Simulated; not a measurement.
Results of a calculation; reference values are marked as such.
The argon ion Ar+, configuration [Ne] 3s2 3p4.5 3d0.5 (fractional occupations, a model configuration). Code: a radial shooting solver on a logarithmic mesh with Libxc functionals. Model: Dirac Kohn-Sham, PBE, spin-unpolarised, spherical densities, point nucleus; open shells are shared between the two j in proportion to 2j + 1.

Radial electron density D(r) = 4 pi r^2 rho(r):

```
   r/bohr * D(r) (the largest magnitude, 21, reaches the edge; | marks zero)
 0.002796 |*
 0.003204 |*
   0.0037 | *
 0.004239 | *
 0.004856 |  *
 0.005608 |  *
 0.006425 |   *
 0.007361 |    *
 0.008502 |      *
  0.00974 |        *
  0.01116 |          *
  0.01289 |             *
  0.01476 |                *
  0.01692 |                   *
  0.01954 |                        *
  0.02238 |                            *
  0.02564 |                                 *
  0.02961 |                                      *
  0.03393 |                                           *
  0.03887 |                                               *
  0.04489 |                                                   *
  0.05143 |                                                     *
  0.05892 |                                                      *
  0.06805 |                                                     *
  0.07796 |                                                  *
  0.08932 |                                               *
   0.1032 |                                          *
   0.1182 |                                       *
   0.1354 |                                     *
   0.1564 |                                      *
   0.1792 |                                         *
   0.2053 |                                              *
    0.237 |                                                   *
   0.2716 |                                                      *
   0.3111 |                                                      *
   0.3593 |                                                  *
   0.4117 |                                          *
   0.4717 |                                *
   0.5447 |                       *
   0.6241 |               *
    0.715 |           *
   0.8257 |          *
    0.946 |            *
    1.084 |             *
    1.252 |             *
    1.434 |            *
    1.643 |         *
    1.897 |      *
    2.174 |    *
    2.491 |  *
    2.876 |*
    3.295 |*
    3.775 *
     4.36 *
    4.995 *
    5.723 *
    6.609 *
    7.572 *
    8.675 *
    10.02 *
    11.48 *
```

D(r) has 3 maxima, at r = 0.0585, 0.292, 1.19 bohr, and minima at 0.141, 0.806 bohr, inside which lie 2.17, 10.38 electrons.

Cost: the calculation behind this took 0.14 s (wall time) on one thread (processor not recorded).
